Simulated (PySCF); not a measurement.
**Successive ionisation energies of bohrium**

Calculated with PySCF 2.14, two-component X2C-1e (Gaussian nucleus, no Breit or QED terms), each ion in its own even-tempered basis; GMP2 freezes the deep shells of the larger ions and drops the highest virtual spinors; eV.

| ion | configuration | GHF (screened spin-orbit) | GMP2 (screened spin-orbit) | NIST | kind |
| --- | --- | --- | --- | --- | --- |
| Bh(61+) | [Kr] 4d10 | 4214.1 | 4214.5 | 4216 ± 12 | theoretical |
| Bh(62+) | [Kr] 4d9 | 4299.7 | 4300.2 | 4301 ± 15 | theoretical |
| Bh(63+) | [Kr] 4d8 | 4388.7 | 4389.0 | 4390 ± 19 | theoretical |
| Bh(64+) | [Kr] 4d7 | 4483.6 | 4483.4 | 4486 ± 24 | theoretical |
| Bh(65+) | [Kr] 4d6 | 4572.5 | 4572.2 | 4580 ± 30 | theoretical |
| Bh(66+) | [Kr] 4d5 | 4661.1 | 4660.8 | 4660 ± 40 | theoretical |
| Bh(67+) | [Kr] 4d4 | 4885.8 | 4886.2 | 4890 ± 40 | theoretical |
| Bh(68+) | [Kr] 4d3 | 4977.1 | 4977.5 | 4980 ± 50 | theoretical |
| Bh(69+) | [Kr] 4d2 | 5075.8 | 5075.8 | 5080 ± 50 | theoretical |
| Bh(70+) | [Kr] 4d1 | 5166.9 | 5166.8 | 5170 ± 60 | theoretical |
| Bh(71+) | [Kr] | 5537.7 | 5539.1 | 5550 ± 60 | theoretical |
| Bh(72+) | [Ar] 3d10 4s2 4p5 | 5628.6 | 5630.1 | 5640 ± 70 | theoretical |
